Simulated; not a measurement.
Gas-phase electronic energies from the program, PBE0-D4/def2-TZVP geometries. CBS: MP2 limit from def2 TZ/QZ plus the TZ coupled-cluster correction, frozen cores. This one scheme is used for every species. Functionals use def2-TZVPP. B3LYP here is the variant with VWN-RPA as its local correlation; programs differ in this. HSE06 is defined as in plane-wave codes. One conformer a species, not always the lowest.

Consider the formal exchange of groups at the Si–O bond: `B[SiH](O)[SiH3]` + CH₄ → `B[SiH](C)[SiH3]` + H₂O.

```tsv
level	ΔE (kcal/mol)	difference from CCSD(T)/CBS
LDA (SPW92)	18.8	-0.8
PBE-D4	18.5	-1.1
revPBE-D4	18.0	-1.6
BLYP-D4	21.3	1.7
r2SCAN-D4	20.8	1.2
B97M-V	22.0	2.4
B3LYP-D4	21.5	1.9
r2SCANh-D4	20.7	1.1
r2SCAN0-D4	20.5	0.9
HSE06-D4	18.7	-0.9
BHLYP-D4	22.4	2.8
CAM-B3LYP-D4	22.3	2.7
ωB97X-V	20.8	1.2
ωB97M-V	20.4	0.8
B2PLYP	22.0	2.4
PBE-QIDH	19.7	0.1
PBE	19.2	-0.4
revPBE	19.3	-0.3
PBE0	19.4	-0.2
r2SCANh	20.9	1.3
r2SCAN0	20.7	1.1
HSE06	19.3	-0.3
BHLYP	23.4	3.8
CAM-B3LYP	23.0	3.4
LC-ωPBE	20.1	0.5
RPA@PBE/def2-TZVPP	19.8	0.2
HF/def2-SVP	22.5	2.9
MP2/def2-SVP	19.3	-0.3
CCSD/def2-SVP	19.5	-0.1
CCSD(T)/def2-SVP	19.1	-0.5
HF/def2-TZVPP	25.0	5.4
MP2/def2-TZVPP	19.9	0.3
CCSD/def2-TZVPP	20.6	1.0
CCSD(T)/def2-TZVPP	20.0	0.4
HF/def2-QZVPP	25.1	5.5
MP2/def2-QZVPP	19.8	0.2
SCS-MP2/def2-QZVPP	21.0	1.4
HF/CBS(def2)	25.1	5.5
MP2/CBS(def2)	19.6	0.0
CCSD/CBS(def2)	20.2	0.6
CCSD(T)/CBS	19.6	0
```

Largest T1 diagnostic among the species: 0.014.

From BLYP to BHLYP (50 % exact exchange), in def2-TZVPP and without D4, ΔE moves by +0.7 kcal/mol. In def2-TZVPP, CCSD(T) changes the Hartree–Fock value by −5.1 kcal/mol (the triples alone add −0.6 kcal/mol) and MP2 changes it by −5.1 kcal/mol.

CCSD(T)/CBS has its own doubt, a few kJ/mol and more with outer-core shells, so smaller differences from it don't rank the levels.

Wall-clock times of runs on species here (3 to 13 atoms): revPBE-D4/def2-TZVPP single point (4 runs), 0.2 to 2.6 s each; CAM-B3LYP-D4/def2-TZVPP single point (4 runs), 0.25 to 4.3 s each; wB97X-V/def2-TZVPP single point (4 runs), 0.5 to 11 s each; PBE0-D4/def2-TZVP vibrational analysis (4 runs), 0.8 s to 2.7 min each. They ran on 2 to 4 threads of Arm Neoverse V1 or Arm Neoverse V2 (where recorded). Some hosts were shared with other jobs. The program was a development build.
